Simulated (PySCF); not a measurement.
Two-photon absorption: SMILES C1=C\C=C/C([SiH3])=C\C=C/1, C8H10Si

Molfile (atoms numbered from 1):
```
C8H10Si
     RDKit          3D

 19 19  0  0  0  0  0  0  0  0999 V2000
    2.7672   -0.4820   -0.5015 Si  0  0  0  0  0  4  0  0  0  0  0  0
    1.0760   -0.0062    0.1706 C   0  0  0  0  0  0  0  0  0  0  0  0
    0.5942    1.2306   -0.0657 C   0  0  0  0  0  0  0  0  0  0  0  0
   -0.6829    1.7881    0.3978 C   0  0  0  0  0  0  0  0  0  0  0  0
   -1.9048    1.2799    0.1687 C   0  0  0  0  0  0  0  0  0  0  0  0
   -2.2302    0.0475   -0.5584 C   0  0  0  0  0  0  0  0  0  0  0  0
   -1.7586   -1.1851   -0.3084 C   0  0  0  0  0  0  0  0  0  0  0  0
   -0.8225   -1.5588    0.7573 C   0  0  0  0  0  0  0  0  0  0  0  0
    0.3879   -1.0265    0.9860 C   0  0  0  0  0  0  0  0  0  0  0  0
    3.6775   -0.8770    0.6200 H   0  0  0  0  0  0  0  0  0  0  0  0
    3.3570    0.6817   -1.2305 H   0  0  0  0  0  0  0  0  0  0  0  0
    2.6651   -1.6515   -1.4277 H   0  0  0  0  0  0  0  0  0  0  0  0
    1.2242    1.9359   -0.6255 H   0  0  0  0  0  0  0  0  0  0  0  0
   -0.6226    2.7694    0.8848 H   0  0  0  0  0  0  0  0  0  0  0  0
   -2.7680    1.8783    0.4868 H   0  0  0  0  0  0  0  0  0  0  0  0
   -3.0025    0.1483   -1.3313 H   0  0  0  0  0  0  0  0  0  0  0  0
   -2.1750   -2.0156   -0.8920 H   0  0  0  0  0  0  0  0  0  0  0  0
   -1.1397   -2.3937    1.3950 H   0  0  0  0  0  0  0  0  0  0  0  0
    0.9809   -1.4553    1.8046 H   0  0  0  0  0  0  0  0  0  0  0  0
  1  2  1  0
  2  3  2  0
  3  4  1  0
  4  5  2  0
  5  6  1  0
  6  7  2  0
  7  8  1  0
  8  9  2  0
  9  2  1  0
  1 10  1  0
  1 11  1  0
  1 12  1  0
  3 13  1  0
  4 14  1  0
  5 15  1  0
  6 16  1  0
  7 17  1  0
  8 18  1  0
  9 19  1  0
M  END
```

Method: TDDFT CAM-B3LYP/aug-cc-pVDZ excited states, vertical, gas phase (PySCF 2.14.0). Geometry: PBE0-D3(BJ)/def2-SVP.

(1) Give the one- and two-photon strengths of the lowest singlets.

Results:

(1) δ for parallel linear polarisation; σ at the peak of a Lorentzian of half width 0.1 eV, single beam; Ω is circular over linear.
```csv
state,E (eV),f,photon λ (nm),δ (au),σ (GM),Ω,main
S1,3.76,0.001,659,0.54,0.00,1.15,HOMO→LUMO 0.99
S2,5.36,0.002,463,9.95,0.10,1.10,"HOMO−1→LUMO 0.49, HOMO→LUMO+2 0.11"
S3,5.54,0.002,448,56.4,0.63,0.23,"HOMO−2→LUMO 0.33, HOMO→LUMO+1 0.16"
S4,5.58,0.017,444,158,1.80,0.33,HOMO→LUMO+1 0.67
S5,5.88,0.294,421,21.7,0.28,1.30,"HOMO−1→LUMO 0.30, HOMO→LUMO+2 0.15"
S6,5.99,0.111,414,69.8,0.92,1.08,"HOMO−2→LUMO 0.35, HOMO→LUMO+3 0.27"
```

Among these, the strongest one-photon state is S5, the strongest two-photon state S4, with a dipole change of 3.5 D (relaxed, norm of the difference vector).

The PySCF run behind this (19 atoms in its input) needed 2.9 min (wall time) on one thread of Intel Xeon Platinum 8488C. The host was shared with other jobs, which can slow a run.
